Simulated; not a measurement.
Basis-set series for CH$_{8}$AlGeN, SMILES `[CH3][AlH][GeH2][NH2]`. The species carries charge 0 and has multiplicity 1. The geometry is a stationary point of PBE0-D4/def2-TZVP. It is one conformer, not always the lowest.

```json
{"functional": "PBE0-D4", "basis": "def2-SVP", "functions": "118", "energy (Eh)": "-2416.20555", "HOMO (eV)": "-6.24", "LUMO (eV)": "-1.65"}
{"functional": "PBE0-D4", "basis": "def2-TZVPP", "functions": "264", "energy (Eh)": "-2416.66886", "HOMO (eV)": "-6.41", "LUMO (eV)": "-1.68"}
{"functional": "ωB97M-V", "basis": "def2-SVP", "functions": "118", "energy (Eh)": "-2416.49200", "HOMO (eV)": "-8.30", "LUMO (eV)": "0.02"}
{"functional": "ωB97M-V", "basis": "def2-TZVPP", "functions": "264", "energy (Eh)": "-2416.96111", "HOMO (eV)": "-8.49", "LUMO (eV)": "-0.08"}
```

(1) Give the rows for def2-QZVPP. (Estimate.)

## Answers

(1) The program gave:
```
functional       basis  functions  energy (Eh)  HOMO (eV)  LUMO (eV)
   PBE0-D4  def2-QZVPP        513  -2416.72746      -6.45      -1.70
   ωB97M-V  def2-QZVPP        513  -2417.01825      -8.52      -0.20
```

Scalar relativity is left out up to krypton.

Wall times of runs on this molecule (12 atoms): PBE0-D4/def2-SVP single point, 1.6 s; B97M-V/def2-TZVPP single point, 12 s; wB97M-V/def2-TZVPP single point, 15 s; PBE0-D4/def2-TZVP vibrational analysis, 3 min. They ran on 4 threads of Arm Neoverse V2. The hosts were shared with other jobs. The program was a development build.
